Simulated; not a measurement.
Values are calculated unless marked as measured or tabulated.
Fm XIII, 88 electrons, occupied as [Hg] 5f6 6p2.

Code: a radial shooting solver on a logarithmic mesh with Libxc functionals. Model: Dirac Kohn-Sham, exchange-only PBE, spin-unpolarised, spherical densities, point nucleus; open shells fill j = l - 1/2 first.

Energy parts (Ry):
| part | energy |
|---|---|
| total | -69755.8543 |
| kinetic | 90528.9852 |
| electron-nucleus | -183470.2424 |
| Hartree | 24280.0200 |
| exchange | -1094.6172 |

Orbitals (lengths in bohr, moments of r in powers of bohr; r(max) is where P^2 peaks):
| orbital | occ. | eigenvalue (Ry) | <r^4> | r(max) | small-component weight |
|---|---|---|---|---|---|
| 1s1/2 | 2 | -10494.30 | 1.230e-07 | 0.006885 | 1.56e-01 |
| 2s1/2 | 2 | -2037.380 | 0.00001595 | 0.04243 | 3.74e-02 |
| 2p1/2 | 2 | -1968.885 | 8.894e-06 | 0.02950 | 3.75e-02 |
| 2p3/2 | 4 | -1538.451 | 0.00001968 | 0.03955 | 3.05e-02 |
| 3s1/2 | 2 | -539.1101 | 0.0005673 | 0.1205 | 1.30e-02 |
| 3p1/2 | 2 | -508.2376 | 0.0004744 | 0.1110 | 1.29e-02 |
| 3p3/2 | 4 | -406.8789 | 0.0008436 | 0.1307 | 1.08e-02 |
| 3d3/2 | 4 | -360.1793 | 0.0005220 | 0.09984 | 1.07e-02 |
| 3d5/2 | 6 | -340.7479 | 0.0006113 | 0.1049 | 1.03e-02 |
| 4s1/2 | 2 | -155.1225 | 0.01104 | 0.2671 | 4.87e-03 |
| 4p1/2 | 2 | -140.9338 | 0.01103 | 0.2625 | 4.76e-03 |
| 4p3/2 | 4 | -113.3829 | 0.01834 | 0.2998 | 3.96e-03 |
| 4d3/2 | 4 | -91.51396 | 0.01830 | 0.2863 | 3.74e-03 |
| 4d5/2 | 6 | -86.63078 | 0.02091 | 0.2966 | 3.56e-03 |
| 4f5/2 | 6 | -57.83047 | 0.01935 | 0.2473 | 3.22e-03 |
| 4f7/2 | 8 | -56.47194 | 0.02061 | 0.2517 | 3.14e-03 |
| 5s1/2 | 2 | -47.37391 | 0.1758 | 0.5425 | 1.71e-03 |
| 5p1/2 | 2 | -41.51622 | 0.2017 | 0.5536 | 1.60e-03 |
| 5p3/2 | 4 | -34.24766 | 0.3312 | 0.6264 | 1.31e-03 |
| 5d3/2 | 4 | -25.71624 | 0.4736 | 0.6601 | 1.11e-03 |
| 5d5/2 | 6 | -24.60286 | 0.5397 | 0.6820 | 1.05e-03 |
| 6s1/2 | 2 | -17.99148 | 2.661 | 1.080 | 5.43e-04 |
| 6p1/2 | 2 | -15.89087 | 3.412 | 1.140 | 4.86e-04 |
| 5f5/2 | 6 | -14.82492 | 1.265 | 0.7723 | 7.14e-04 |
| 5f7/2 | 0 | -14.61350 | 1.340 | 0.7845 | 6.95e-04 |
| 6p3/2 | 0 | -14.06914 | 5.262 | 1.282 | 4.06e-04 |

The highest occupied level is 5f5/2 at -201.70 eV. Summed over all electrons, <r^2> = 24.49 bohr^2, which gives a Langevin (diamagnetic) susceptibility term of -19.4 x 10^-6 cm^3/mol. The density falls to 0.001 e/bohr^3 at r = 2.38 bohr. For comparison, the ionisation energy in NIST's Atomic Spectra Database is 237 eV (theoretical). In exact Kohn-Sham theory the highest level is minus the ionisation energy, but local and semilocal functionals leave it too shallow, through self-interaction and a potential that decays too fast; potentials with the right tail come closer.

Beside tabulated values, note that spin-unpolarised runs miss the spin-polarisation part of the exchange energy of open shells.

The run behind this took 0.18 s on one thread (processor not recorded).
